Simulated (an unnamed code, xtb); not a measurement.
Two structures of CHLiPSb

We compare X, a singlet given by its coordinates, with Y, a singlet given by its coordinates. Both are isolated molecules in the gas phase, relaxed with PBE0-D3(BJ)/def2-SVP.

X (Å):

```xyz
5

C     0.0867   -0.3690    2.0759
Li   -1.8369   -1.8433    1.4579
P    -1.3347    0.4781    1.6986
Sb    0.2594   -1.1961    0.1456
H     0.7646   -0.3209    2.9377
```

Close contacts (Å): C1–P3 1.70, C1–Sb4 2.11, Li2–P3 2.39, Li2–Sb4 2.56, P3–Sb4 2.78, C1–H5 1.10.

Y (Å):

```xyz
5

C     0.2890   -0.9426    1.4172
Li   -1.5447   -1.8626    1.7802
P     0.9674   -2.3439    1.7368
Sb   -0.8918    0.6858    0.9071
H    -0.8803    1.2423    2.5398
```

Close contacts (Å): C1–Li2 2.08, C1–P3 1.59, C1–Sb4 2.08, Li2–P3 2.56, Li2–Sb4 2.77, Sb4–H5 1.72.

Energies in hartree; the thermal terms are from PBE0-D3(BJ)/def2-SVP harmonic frequencies (ideal gas, rigid rotor, one conformer each, 298.15 K, 1 atm) and include the zero-point energy:

|  | X | Y |
| --- | --- | --- |
| E, CCSD(T)/def2-TZVPP | −626.617489 | −626.621416 |
| zero-point energy | 0.017258 | 0.013277 |
| H(298 K) − E | 0.023163 | 0.019628 |
| G(298 K) − E | −0.012452 | −0.016847 |

Problem. Work out ΔE, ΔE₀, ΔH and ΔG for X → Y in kJ/mol (1 Eh = 2625.50 kJ/mol) and the equilibrium ratio [Y]/[X].

Solution. 1. ΔE = −626.621416 − (−626.617489) = −0.003927 Eh = −10.31 kJ/mol.
2. ΔE₀ = ΔE + ΔZPE = −0.003927 + (−0.003981) Eh = −20.76 kJ/mol.
3. ΔH = ΔE + (−0.003535) Eh = −19.59 kJ/mol.
4. ΔG = ΔE + (−0.004395) Eh = −21.85 kJ/mol, so ΔS = (ΔH − ΔG)/T = +7.6 J/(mol K).
5. kT = 0.9442 mEh, so K = [Y]/[X] = exp(−ΔG/kT) = exp(+8.81) ≈ 6.7 × 10^3.

Structure Y is favoured at this temperature. An error of 4 kJ/mol in ΔG would change K by a factor of 5. PBE0-D3(BJ)/def2-SVP gave ΔE the other sign. Large T1 diagnostics make the coupled-cluster value less sure. Mirror images and further conformers aren't counted.

Other levels gave ΔE = +3.2 (PBE0-D3(BJ)/def2-SVP); −28.5 (HF/def2-TZVPP); −15.5 (MP2/def2-TZVPP) kJ/mol. The correlated steps freeze 10 core orbitals; the filled d shell of Sb is correlated; the last core shell of Li is correlated, in a basis made for valence electrons. Atoms past krypton carry core potentials in the def2 sets, without spin–orbit terms. Programs: unnamed code.

The unnamed code was a development build.
